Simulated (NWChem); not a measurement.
```json
[
 {"": "A", "SMILES": "[SH][Cd][Cl]", "formula": "CdHSCl", "geometry optimised at": "PBE0/def2-SVP"},
 {"": "B", "SMILES": "[Cr]([Cl])(=[O])([Cl])=[S]", "formula": "CrSOCl2", "geometry optimised at": "PBE0/def2-SVP"},
 {"": "C", "SMILES": "CNBF", "formula": "CH5BFN", "geometry optimised at": "B3LYP/6-31G* (spherical d)"},
 {"": "D", "SMILES": "[InH]([Cl])[O]C", "formula": "CH4ClInO", "geometry optimised at": "PBE0/def2-SVP"}
]
```

Task: Rank by dipole moment, lowest first, as NWChem gives it at PBE/def2-SVP; def2 core potentials past Kr. Flexible species stand in one conformer each, which need not be the lowest.

Result: B (0.68 D), A (1.40 D), C (2.52 D), D (2.99 D)
